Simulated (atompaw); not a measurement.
## PBE PAW (atompaw) dataset for mendelevium (Md), non-relativistic all-electron reference.

```
Element                 : Md
Generator               : atompaw 4.2.0.5
Type                    : PAW
Functional              : PBE
Relativity              : non-relativistic
Frozen core             : [Rn] 5f12
Valence charge          : 3
Reference configuration : 6d1 7s2 7p0
Partial waves           : 7s (bound): rc 3.00 bohr; 7s channel at 0.25 Ry: rc 3.00 bohr; 7p (bound, empty): rc 3.00 bohr; 7p channel at 2 Ry: rc 3.00 bohr; 6d (bound): rc 3.00 bohr; 6d channel at 0.45 Ry: rc 3.00 bohr
Local potential         : troulliermartins scheme with l = 3 at 0 Ry, radius 2.70 bohr
Core correction         : smooth core density matched at 2.20 bohr
Augmentation charge     : sinc compensation charge, radius 2.40 bohr; PAW radius 3.00 bohr; waves and projectors: custom rrkj gramschmidtortho
```

Question: Does the generator finish with these settings?

Answer: No. atompaw 4.2.0.5 stopped with "atompaw: The overlap operator has at least one negative eigenvalue!": the overlap operator built from these waves and projectors is not positive definite.

Cost: the atompaw run behind this lasted 1.1 s of wall time on one thread (processor not recorded).
